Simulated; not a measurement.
All-electron atom: Al3+ in [Ne] (the NIST ground configuration).

Method: Dirac Kohn-Sham, B86b exchange with PBE correlation, spin-unpolarised, spherical densities, point nucleus; computed with a radial shooting solver on a logarithmic mesh with Libxc functionals.

Energy parts (Ry):
total: -481.67626
kinetic: 482.82307
electron-nucleus: -1126.35518
Hartree: 197.53788
exchange-correlation: -35.68202

Orbitals (lengths in bohr, moments of r in powers of bohr; <r^-3> diverges for s and p1/2):
| orbital | occ. | eigenvalue (Ry) | <r> | <r^2> | <r^-3> | small-component weight |
|---|---|---|---|---|---|---|
| 1s1/2 | 2 | -113.7339 | 0.1201 | 0.01945 | - | 2.11e-03 |
| 2s1/2 | 2 | -10.49007 | 0.6228 | 0.4643 | - | 2.89e-04 |
| 2p1/2 | 2 | -7.68115 | 0.5957 | 0.4492 | - | 2.68e-04 |
| 2p3/2 | 4 | -7.64825 | 0.5979 | 0.4523 | 36.00 | 2.66e-04 |

The highest occupied level is 2p3/2 at -104.06 eV. Summed over all electrons, <r^2> = 3.675 bohr^2, which gives a Langevin (diamagnetic) susceptibility term of -2.91 x 10^-6 cm^3/mol. The density falls to 0.001 e/bohr^3 at r = 1.98 bohr.

The run behind this took 0.08 s of wall time on one thread (processor not recorded).
